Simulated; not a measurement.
Harmonic frequencies (cm⁻¹) at PBE0-D4/def2-TZVP from the program: 1409.

Task: Which molecule is it?
A. `O=[P]`•
B. `[F][Y]`
C. `[B]=O`•
D. `[LiH]`

Result: D.

Wall-clock times of runs on species here: PBE0-D4/def2-TZVP vibrational analysis (4 runs), 1.3 to 9.5 s each. They ran on 2 threads of AMD EPYC 7R13. Shared hosts; development build.
